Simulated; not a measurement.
Species: Co3+. Configuration: [Ar] 3d6. All-electron calculation, non-relativistic Kohn-Sham, exchange-only LDA, spin-polarised, spherical densities, point nucleus; open shells are filled with parallel spins first. Program: a radial shooting solver on a logarithmic mesh with Libxc functionals.

Normalised radial functions P(r) = r R(r), r in bohr:

r           3p up  3p down
0.002422   0.0013   0.0012
0.002753   0.0016   0.0016
0.003154   0.0021   0.0021
0.003585   0.0027   0.0027
0.004074   0.0035   0.0034
0.004668   0.0045   0.0045
0.005305   0.0058   0.0058
0.006078   0.0075   0.0075
0.006908   0.0096   0.0095
0.007914   0.0125   0.0124
0.008995   0.0159   0.0157
0.01022    0.0202   0.0200
0.01171    0.0259   0.0257
0.01331    0.0328   0.0325
0.01525    0.0419   0.0416
0.01733    0.0527   0.0522
0.0197     0.0659   0.0654
0.02257    0.0832   0.0825
0.02565    0.1032   0.1023
0.02939    0.1288   0.1277
0.0334     0.1577   0.1564
0.03796    0.1917   0.1901
0.04349    0.2336   0.2317
0.04943    0.2788   0.2764
0.05664    0.3322   0.3294
0.06437    0.3868   0.3835
0.07375    0.4474   0.4435
0.08382    0.5040   0.4997
0.09526    0.5565   0.5516
0.1091     0.6022   0.5968
0.124      0.6292   0.6234
0.1421     0.6333   0.6272
0.1615     0.6062   0.6000
0.1836     0.5425   0.5365
0.2103     0.4293   0.4238
0.239      0.2781   0.2733
0.2739     0.0730   0.0694
0.3113    -0.1534  -0.1553
0.3566    -0.4133  -0.4131
0.4053    -0.6565  -0.6540
0.4606    -0.8759  -0.8713
0.5278    -1.0590  -1.0529
0.5998    -1.1661  -1.1597
0.6872    -1.2000  -1.1945
0.781     -1.1574  -1.1540
0.8877    -1.0533  -1.0526
1.017     -0.8948  -0.8973
1.156     -0.7225  -0.7277
1.324     -0.5381  -0.5452
1.505     -0.3808  -0.3887
1.711     -0.2506  -0.2582
1.96      -0.1469  -0.1534
2.228     -0.0809  -0.0858
2.552     -0.0383  -0.0415
2.9       -0.0168  -0.0186
3.323     -0.0061  -0.0069
3.777     -0.0020  -0.0023
4.293     -0.0005  -0.0007
4.918     -0.0001  -0.0001
5.589     0.0000  0.0000
6.404     0.0000  0.0000
7.278     0.0000  0.0000

3p up: eigenvalue -103.30 eV, 1 radial node at r = 0.286 bohr, <r> = 0.809 bohr, 90 % of the charge inside 1.24 bohr. 3p down: eigenvalue -98.095 eV, 1 radial node at r = 0.285 bohr, <r> = 0.814 bohr, 90 % of the charge inside 1.25 bohr.

The run behind this took 0.09 s on one thread (processor not recorded).
